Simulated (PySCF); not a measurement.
C3H7BeBr. Atoms are numbered in the order given.

```xyz
12

Be    -0.2079    -0.2122     0.0000
Br     1.7447     0.0278     0.0000
C     -1.8833    -0.4108     0.0000
C     -2.5440     0.1621     1.2690
C     -2.5440     0.1621    -1.2690
H     -2.0594    -1.5066     0.0000
H     -3.6337    -0.0224     1.2719
H     -2.4043     1.2549     1.3401
H     -2.1344    -0.2812     2.1921
H     -2.1344    -0.2812    -2.1921
H     -3.6337    -0.0224    -1.2719
H     -2.4043     1.2549    -1.3401
```

Geometry: ωB97X-D3(BJ)/def2-SVP. The structure was generated by enumeration; whether it is a known compound was not checked. Other conformers were not sampled.

All values below come from ωB97X/def2-TZVP (PySCF).

ESP charges are fitted to the potential on shells at 1.4 to 2.0 van der Waals radii. Atomic charges (e):

| atom | Löwdin | Mulliken | ESP fit | IAO | meta-Löwdin |
|---|---|---|---|---|---|
| Be1 | -0.16 | 0.28 | 0.21 | [?] | 1.24 |
| Br2 | 0.30 | -0.18 | -0.22 | -0.74 | -0.66 |
| C3 | -0.41 | -0.03 | 0.53 | [?] | -0.63 |
| C4 | -0.31 | -0.40 | -0.50 | -0.40 | -0.32 |
| C5 | -0.31 | -0.40 | -0.50 | -0.40 | -0.32 |
| H6 | 0.16 | 0.06 | -0.11 | 0.12 | 0.09 |
| H7 | 0.12 | 0.11 | 0.10 | [?] | 0.10 |
| H8 | 0.12 | 0.11 | 0.10 | [?] | 0.10 |
| H9 | 0.12 | 0.12 | 0.09 | [?] | 0.10 |
| H10 | 0.12 | 0.12 | 0.09 | [?] | 0.10 |
| H11 | 0.12 | 0.11 | 0.10 | [?] | 0.10 |
| H12 | 0.12 | 0.11 | 0.10 | [?] | 0.10 |

What belongs in the gaps? (The exact figures need the calculation; the answer reports its results.)


- Be1, IAO: 1.40
- C3, IAO: -0.74
- H7, IAO: 0.12
- H8, IAO: 0.13
- H9, IAO: 0.13
- H10, IAO: 0.13
- H11, IAO: 0.12
- H12, IAO: 0.13
